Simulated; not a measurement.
Problem. Ac V, configuration [Hg] 6p5 (the NIST ground configuration). Calculated with a radial shooting solver on a logarithmic mesh with Libxc functionals: scalar-relativistic Kohn-Sham, LDA (Slater exchange, VWN5 correlation), spin-polarised, spherical densities, finite nucleus; open shells are filled with parallel spins first (spin-orbit coupling, left out, can overturn this in heavy ions); Fermi nuclear charge, rms radius 5.6697 fm. Some entries of the table are withheld. Estimate them.

| orbital | occ. | eigenvalue (eV) | <r^2> (bohr^2) |
|---|---|---|---|
| 1s up | 1 | -106945.3 | 0.0002876 |
| 1s down | 1 | -106945.2 | 0.0002876 |
| 2s up | 1 | -19776.05 | 0.004316 |
| 2s down | 1 | -19776.03 | 0.004316 |
| 2p up | 3 | -16630.59 | 0.003793 |
| 2p down | 3 | -16630.56 | 0.003793 |
| 3s up | 1 | -4958.258 | 0.02765 |
| 3s down | 1 | -4958.232 | 0.02765 |
| 3p up | 3 | -4076.916 | 0.02928 |
| 3p down | 3 | -4076.887 | 0.02928 |
| 3d up | 5 | -3269.022 | 0.02432 |
| 3d down | 5 | -3268.995 | 0.02432 |
| 4s up | 1 | -1257.757 | 0.1289 |
| 4s down | 1 | -1257.716 | 0.1289 |
| 4p up | 3 | -969.2503 | 0.1494 |
| 4p down | 3 | -969.2063 | 0.1494 |
| 4d up | 5 | -664.6388 | 0.1641 |
| 4d down | 5 | -664.5912 | 0.1641 |
| 4f up | 7 | -336.6832 | 0.1687 |
| 4f down | 7 | -336.6336 | 0.1687 |
| 5s up | 1 | -297.9213 | 0.5692 |
| 5s down | 1 | -297.8166 | 0.5691 |
| 5p up | 3 | (1) | 0.7256 |
| 5p down | 3 | (2) | 0.7250 |
| 5d up | 5 | -115.3440 | (3) |
| 5d down | 5 | -115.1533 | (4) |
| 6s up | 1 | -74.8237 | (5) |
| 6s down | 1 | -74.1927 | (6) |
| 6p up | 3 | -53.0979 | 3.887 |
| 6p down | 2 | -52.4134 | 3.899 |

Solution. 
(1) 5p up eigenvalue (eV): -210.4285
(2) 5p down eigenvalue (eV): -210.3112
(3) 5d up <r^2> (bohr^2): 1.044
(4) 5d down <r^2> (bohr^2): 1.041
(5) 6s up <r^2> (bohr^2): 2.730
(6) 6s down <r^2> (bohr^2): 2.724

Timing: the calculation behind this took 0.25 s of wall time on one thread (processor not recorded).
